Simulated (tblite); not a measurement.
Compound: C₅H₁₀F₂O.
Numbering: `[CH3:1][CH:2]([CH3:3])[CH2:4][O:5][CH:6]([F:7])[F:8]` (hydrogens: H9, H10, H11 on C1; H12 on C2; H13, H14, H15 on C3; H16, H17 on C4; H18 on C6)

Computed with GFN2-xTB (tblite), gas phase: nudged elastic band of 9 images (0 to 8), spring 0.2 eV/Å², climbing image at the end, force threshold 0.05 eV/Å. No saddle search or frequency run followed, so the top image need not be a first-order saddle, and its height can exceed the method's true barrier by a kcal/mol or more.

The band describes a rotation about C4–O5 (sp3 carbon bound to oxygen, ether oxygen), followed by the dihedral C2–C4–O5–C6, from the optimised start (175°) to a second optimised geometry at -85°.

**Question.** Give the energy profile along the converged band.

**Answer.** 
| image | dihedral (°) | E (kcal/mol) | C4–O5 (Å) | C2···C6 (Å) | largest true force (eV/Å) |
| --- | --- | --- | --- | --- | --- |
| 0 | 175 | 0.00 | 1.429 | 3.63 | 0.01 |
| 1 | -173 | 0.10 | 1.429 | 3.63 | 0.01 |
| 2 | -160 | 0.41 | 1.431 | 3.61 | 0.02 |
| 3 | -147 | 0.76 | 1.433 | 3.57 | 0.01 |
| 4 | -134 | 0.97 | 1.434 | 3.51 | 0.01 |
| 5 | -124 | 1.08 | 1.433 | 3.47 | 0.01 |
| 6 | -117 | 1.04 | 1.431 | 3.44 | 0.02 |
| 7 | -106 | 0.63 | 1.429 | 3.37 | 0.02 |
| 8 | -85 | 0.31 | 1.427 | 3.20 | 0.01 |

Barriers of this band. The top is image 5 at -124°: 1.08 kcal/mol forward and 0.77 kcal/mol back; the end lies 0.31 kcal/mol above the start. The central bond is 0.004 Å longer at the top than at the start.

Other torsions move too; by image: C1–C2–C4–O5 (-173, -173, -173, -173, -172, -173, -173, -168, -157°); C4–O5–C6–F7 (-172, -170, -169, -170, -171, -168, -157, -142, -141°).

**Question.** What rate follows at 200 K for crossing this barrier forward?

**Answer.** Taking the electronic barrier for the free energy of activation (no zero-point or entropy terms, transmission 1), rate = (kT/h)·exp(−ΔE/kT) ≈ 3 × 10^11 s⁻¹, whose inverse is 4 × 10^-12 s. An error of 1 kcal/mol in the barrier changes this by a factor of 12, and the method and the loose band can each miss by that much or more. The barrier is only 2.7 kT, where transition-state theory is rough.

**Question.** How would the two end points share their population at 200 K, from these energies alone?

**Answer.** exp(−ΔE/kT) with ΔE = 0.013 eV gives 0.47 for the higher one (end) against 1 for the lower, without vibrational, rotational or degeneracy terms. GFN2-xTB can put conformers this close in the wrong order.

The cost below is that of the whole band run. Hardware: one thread, Arm Neoverse V1 (aarch64), shared host. Cost: 4.7 s wall, 0.18 GiB resident at most.
